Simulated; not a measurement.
All-electron atom: the thorium ion Th51+ in [Kr] 4d3 (the NIST ground configuration). Method: Dirac Kohn-Sham, exchange-only LDA, spin-unpolarised, spherical densities, finite nucleus; open shells fill j = l - 1/2 first; Fermi nuclear charge, rms radius 5.7848 fm; computed with a radial shooting solver on a logarithmic mesh with Libxc functionals.

Normalised radial functions P(r) = r R(r) (large component), r in bohr:

```
   r/bohr * 3d3/2, o 4p3/2 (the largest magnitude, 2.77, reaches the edge; | marks zero, & curves that meet)
0.0006267                             &
0.0007065                             &
0.0007966                             &
0.0008982                             &
 0.001013                             &
 0.001142                             &
 0.001277                             &
  0.00144                             &
 0.001624                             &
 0.001831                             &
 0.002064                             &
 0.002327                             &
 0.002624                             &
 0.002958                             &
 0.003336                             *o
 0.003761                             *o
  0.00424                             *o
 0.004781                             *o
 0.005348                             *o
 0.006029                             * o
 0.006798                             * o
 0.007665                             * o
 0.008642                             *  o
 0.009744                             *  o
  0.01099                             |*  o
  0.01239                             |*  o
  0.01397                             |*   o
  0.01575                             |*    o
  0.01775                             | *    o
  0.02002                             | *    o
  0.02257                             |  *    o
  0.02525                             |   *    o
  0.02846                             |    *   o
  0.03209                             |     *  o
  0.03618                             |       *o
   0.0408                             |       o *
    0.046                             |      o    *
  0.05186                             |    o        *
  0.05848                             | o              *
  0.06593                            o|                   *
  0.07434                         o   |                     *
  0.08382                      o      |                       *
   0.0945                   o         |                         *
   0.1066                 o           |                          *
   0.1192                o            |                          *
   0.1344                 o           |                         *
   0.1515                    o        |                       *
   0.1708                         o   |                    *
   0.1926                             | o               *
   0.2172                             |       o     *
   0.2448                             |         *   o
   0.2761                             |      *          o
   0.3113                             |   *               o
   0.3509                             |  *                o
   0.3957                             |*               o
   0.4461                             |*           o
    0.499                             *        o
   0.5626                             *     o
   0.6344                             *  o
   0.7153                             *o
   0.8064                             *o
   0.9093                             &
    1.025                             &
```

3d3/2: eigenvalue -6001.4 eV, 0 radial nodes, <r> = 0.137 bohr, 90 % of the charge inside 0.211 bohr. 4p3/2: eigenvalue -3122.4 eV, 2 radial nodes at r = 0.0645, 0.186 bohr, <r> = 0.325 bohr, 90 % of the charge inside 0.464 bohr.

Run time: the calculation behind this took 0.15 s of wall time on one thread of Arm Neoverse N1. The host was shared, so the time is rough.
